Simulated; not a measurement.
Harmonic frequencies (cm⁻¹) at PBE0-D4/def2-TZVP from the program: 67, 78, 146, 231, 249, 275, 326, 419, 441, 572, 574, 617, 805, 868, 1088, 1146, 1147, 1178, 1195, 1260, 1290, 1376, 1384, 1420, 1434, 3112, 3113.

Each molecule was computed in one conformer, which needn't be the lowest.

(1) Which molecule is it?
A. `FC(F)C(F)C(F)(F)F`
B. `FC(F)(F)CC(F)(F)F`
C. `FCC(F)(F)C(F)(F)F`
D. `FC(F)C(F)(F)C(F)F`

## Answers

(1) D.

Wall-clock times of runs on species here: PBE0-D4/def2-TZVP vibrational analysis (4 runs), 1.9 to 2.5 min each. They ran on one NVIDIA H100 GPU, with 2 threads of AMD EPYC 7R13. Shared hosts and GPUs; development build.
